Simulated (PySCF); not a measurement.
Isotope clusters of molecular radical cations, worked from isotope masses and abundances (centroid m/z, relative intensity):

1. 110.0838 (100.0), 111.0866 (7.3)
2. 122.0538 (100.0), 123.0572 (5.5), 124.0590 (0.3)
3. 146.0071 (100.0), 147.0105 (5.5)

Lines and terms under 0.3 % are left out. Candidates, as SMILES:
A. `CC(F)(F)OC1CC1`
B. `CC(C)n1ccnc1`
C. `C(C(C)=C)[AsH]C`

Question: Match clusters and compounds, and give each formula.

Answer: 
1 = B, C6H10N2, monoisotopic mass of the neutral 110.0844 u; relative to that species, one 13C gives 6.5 % at +1 and one 15N gives 0.7 % at +1.
2 = A, C5H8F2O, monoisotopic mass of the neutral 122.0543 u; relative to that species, one 13C gives 5.4 % at +1.
3 = C, C5H11As, monoisotopic mass of the neutral 146.0077 u; relative to that species, one 13C gives 5.4 % at +1.

Question: What is the mean mass of the whole cluster 2, and how does it compare with the molar mass?

Answer: 122.113 u over all lines, faint ones too (the ion lacks one electron, 0.0005 u); standard atomic weights give 122.114 g/mol for C5H8F2O.

Question: Give the exact less the nominal mass of each, in mDa.

Answer: C5H8F2O +54.3, C6H10N2 +84.4, C5H11As +7.7 (neutral, monoisotopic).

Abundances used (%; other tables differ somewhat): 12C 98.93, 13C 1.07; 14N 99.632, 15N 0.368; 1H 99.9885, 2H 0.0115; 16O 99.757, 17O 0.038, 18O 0.205.

Masses and patterns are calculated from tabulated isotope masses and abundances.

Time and hardware: 3 timed runs behind this (inputs of 16 to 18 atoms) needed 42 s to 3.9 min of wall time each, on one thread (processor not recorded).
